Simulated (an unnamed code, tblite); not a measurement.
Removing an electron: AlMe2(AsH2) (C2H8AlAs). The state is a singlet with charge 0. Geometry: PBE-D4/def2-SVP. The unnamed code, gas phase; energy differences of separate SCF runs; the oxidised species was run as a doublet alone.

```xyz
12

Al   -0.1414   -0.0584    0.0729
C     1.5177   -0.9252    0.6906
H     1.3353   -1.4745    1.6409
H     2.3372   -0.2006    0.8782
H     1.8860   -1.6806   -0.0361
C    -0.3387    1.9016    0.0897
H     0.4312    2.3771   -0.5571
H    -0.1685    2.2987    1.1150
H    -1.3315    2.2573   -0.2516
As   -2.0650   -1.4671   -0.5399
H    -2.3140   -0.5948   -1.7863
H    -1.1483   -2.4337   -1.3165
```

The xTB rows come from tblite.

```json
{"level": "GFN1-xTB", "−HOMO (eV)": "10.03", "vertical IE (eV)": "13.08", "−LUMO (eV)": "6.00", "HOMO–LUMO gap (eV)": "4.03"}
{"level": "GFN2-xTB", "−HOMO (eV)": "9.09", "vertical IE (eV)": "11.95", "−LUMO (eV)": "5.51", "HOMO–LUMO gap (eV)": "3.59"}
{"level": "PBE-D4/def2-TZVP", "−HOMO (eV)": "5.72", "vertical IE (eV)": "8.53", "−LUMO (eV)": "1.65", "HOMO–LUMO gap (eV)": "4.07"}
{"level": "r2SCAN-D4/def2-TZVP", "−HOMO (eV)": "5.97", "vertical IE (eV)": "8.61", "−LUMO (eV)": "1.37", "HOMO–LUMO gap (eV)": "4.60"}
{"level": "PBE0-D4/def2-TZVP", "−HOMO (eV)": "6.75", "vertical IE (eV)": "8.70", "−LUMO (eV)": "0.90", "HOMO–LUMO gap (eV)": "5.86"}
```

Relaxing the oxidised species (PBE-D4/def2-SVP) changes its energy by -0.49 eV at PBE-D4/def2-TZVP, so the adiabatic ionisation energy to this nearest minimum is 8.04 eV. At PBE0-D4/def2-TZVP it is 8.04 eV.    Raw xTB energy differences between charge states are shifted by several eV; the methods need an empirical correction for them.

Wall time of the runs with 12 atoms in the input: PBE-D4/def2-TZVP single point in the unnamed code (3 runs), 1.8 to 3.4 s each on 4 threads; PBE0-D4/def2-TZVP single point in the unnamed code (2 runs), 3.7 to 6 s each on 4 threads; r2SCAN-D4/def2-TZVP single point in the unnamed code (2 runs), 3.8 to 9 s each on 4 threads. They ran on Arm Neoverse V2. The hosts were shared, and the unnamed code was a development build.
